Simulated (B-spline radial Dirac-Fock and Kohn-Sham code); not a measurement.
## Dipole and non-dipole photoemission parameters of Cf⁴⁺ 5p3/2

System: Cf⁴⁺, [Rn] 5f8; threshold 302.2 eV (orbital energy of the model). Model: Dirac-Hartree-Slater photoionisation with a Latter tail; cross sections with all multipoles, angular parameters from the dipole term and its interference with E2. Program: a radial finite-basis atomic code.

Input of the calculation (task.json; shells as n, l, electrons):

```json
{"items": [{
  "Z": 98,
  "q": 4,
  "cfg": [[1, 0, 2], [2, 0, 2], [2, 1, 6], [3, 0, 2], [3, 1, 6], [3, 2, 10], [4, 0, 2], [4, 1, 6], [4, 2, 10], [4, 3, 14], [5, 0, 2], [5, 1, 6], [5, 2, 10], [5, 3, 8], [6, 0, 2], [6, 1, 6]],
  "A": 251,
  "rrms": 5.8435,
  "do": "xps",
  "hv": [55.5, 60, 62.8, 75.7, 76.7, 100, 152.0, 200, 224.0, 359.0, 400, 444.0, 504.0, 544.0, 600, 658.0, 765.0, 972.0, 1030.0, 1253.6, 1540.0, 1700.0, 3580.0, 3750.0, 3830.0, 4000, 4760.0, 5414.7, 13000.0, 13700.0]
}]}
```

Launch: `python xray2_run.py task.json out`

```csv
hν (eV),σ (kb),β,γ,δ
359,208,-0.644,-0.060,0.036
400,186,-0.478,-0.128,0.057
444,167,-0.301,-0.133,0.070
504,146,-0.093,-0.087,0.075
544,135,0.031,-0.045,0.075
600,121,0.187,0.019,0.072
658,109,0.323,0.083,0.067
765,91.6,0.519,0.181,0.057
972,67.9,0.787,0.302,0.038
1030,63.0,0.843,0.322,0.034
1253.6,?,?,?,?
1540,35.3,1.164,0.364,0.007
1700,30.2,1.228,0.347,0.003
3580,8.78,1.569,0.057,-0.005
3750,8.07,1.584,0.038,-0.005
3830,7.77,1.591,0.030,-0.004
4000,7.18,1.604,0.015,-0.003
4760,5.20,1.651,-0.034,0.001
5414.7,4.06,1.682,-0.052,0.005
13000,0.641,1.785,0.464,0.036
13700,0.568,1.786,0.535,0.038
```

Question: Give the values at Mg Kα (1253.6 eV).

Answer: σ = 48.0 kb, β = 1.014, γ = 0.366, δ = 0.020.
